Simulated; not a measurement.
`[F][Ga]([F])[SH]` + `C[SeH]` → `C[Se][Ga]([F])[F]` + H₂S at 500 K and 1 bar (ligand exchange at a Ga–S bond).

Program: an electronic-structure code. Geometries: PBE0-D4/def2-TZVP. ΔE: electronic, gas phase. CCSD(T)/CBS is the MP2 limit (def2-TZVPP, def2-QZVPP) plus CCSD(T) − MP2 in def2-TZVPP, frozen cores. This one scheme is used for every species. For Ga, Se outer-core shells are correlated without core-valence functions, which leaves a few kJ/mol of doubt a bond. Scalar relativity is left out up to krypton. Each species was taken in one conformer, which may not be the lowest.

| species | CCSD(T)/CBS energy (Eh) | H − E (kJ/mol) | S (J/(mol·K)) |
| --- | --- | --- | --- |
| `[F][Ga]([F])[SH]` | -2522.02273 | 71.1 | 372.8 |
| `C[SeH]` | -2441.15625 | 142.1 | 299.3 |
| `C[Se][Ga]([F])[F]` | -4564.21286 | 158.2 | 458.1 |
| H₂S | -398.97279 | 57.0 | 224.0 |

H − E and S are ideal-gas, rigid-rotor, harmonic terms from PBE0-D4/def2-TZVP, for one conformer and one mirror image of each species. 1 Eh = 2625.50 kJ/mol, R = 8.31446 J/(mol·K).

Problem. By hand: ΔE, ΔH, ΔS and ΔG.

Solution. ΔE = (-4564.21286) + (-398.97279) − (-2522.02273) − (-2441.15625) = -0.00667 Eh = -17.5 kJ/mol. Δ(H − E) = 158.2 + 57.0 − 71.1 − 142.1 = 2.0, so ΔH = -15.5 kJ/mol. ΔS = 458.1 + 224.0 − 372.8 − 299.3 = 10.0 J/(mol·K). ΔG = -15.5 − 500 × (10.0)/1000 = -20.5 kJ/mol.

Problem. By hand: the equilibrium constant, and the temperature at which ΔG would vanish if ΔH and ΔS stayed fixed.

Solution. log₁₀ K = −ΔG/(RT ln 10) = 2.1. ΔH and −TΔS have one sign here, so there is no such temperature.

The number of gas molecules stays the same, so ΔS is small and ΔH decides. A doubt of 5 kJ/mol in ΔE shifts log₁₀ K by 0.5 here. Other conformers and mirror images would add mixing entropy, several J/(mol·K) or more a flexible species. Modes under 60 cm⁻¹, often nearly free rotors, make the harmonic entropy too high. These are equilibria of isolated gas molecules and say nothing of rates. Largest T1 diagnostic: 0.014 (customary marks: 0.02 for closed shells, 0.045 for open ones).

ΔS is within the doubt of such terms, so its sign, and with it that verdict, could turn.

Wall times of runs on species here (3 to 8 atoms): PBE0-D4/def2-TZVPP single point (4 runs), 0.25 to 4.6 s each on 2 to 4 threads; CCSD(T)/def2-QZVPP single point, 8 s on 2 threads; MP2/def2-QZVPP single point (3 runs), 9.5 to 27 s each on 2 to 4 threads; PBE0-D4/def2-TZVP relaxation (4 runs), 0.6 to 43 s each on 2 to 4 threads; CCSD(T)/def2-TZVPP single point (4 runs), 0.3 s to 5 min each on 2 to 4 threads; PBE0-D4/def2-TZVP vibrational analysis (4 runs), 2.9 s to 3 min each on 2 to 4 threads. The processor was Arm Neoverse V1 (where recorded). Some hosts were shared with other jobs. The program was a development build.
